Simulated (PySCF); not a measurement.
# Levels of Hs⁷⁹⁺ from EOM-EA-GCCSD

Reference: closed-shell Hs⁸⁰⁺, [Ar] 3d10; one electron is added. Calculated with PySCF 2.14, two-component X2C-1e with screened spin-orbit coupling, an even-tempered Gaussian basis (17 s from 12 bohr⁻², ratio 2.6; 15 p from 15 bohr⁻², ratio 2.6; 10 d from 15 bohr⁻², ratio 2.6; 5 f from 15 bohr⁻², ratio 2.8); frozen [Ar]; the 90 highest virtual spinors dropped; of the others 70 kept and the rest restored at second order. No Breit or QED terms. Binding energies in eV.

```csv
level,Koopmans,second order,EOM-CCSD
4s1/2,7342.6,7344.4,7344.4
4p1/2,7146.5,7148.4,7148.4
4p3/2,6332.8,6334.3,6334.2
```

Electric-dipole lines between these computed levels:

```csv
lower,upper,ΔE (eV),vacuum wavelength (nm)
4s1/2,4p1/2,195.97,6.327
4s1/2,4p3/2,1010.1,1.227
```

For comparison, the ionisation energy of Hs⁷⁹⁺ is 7340 ± 140 eV (theoretical estimate listed by NIST; NIST Atomic Spectra Database, ionization energies).

Cost: the PySCF run behind this took 13 s of wall time on one thread of Arm Neoverse V1. The host was shared with other jobs. Work shared with other runs, such as the integrals, isn't counted.
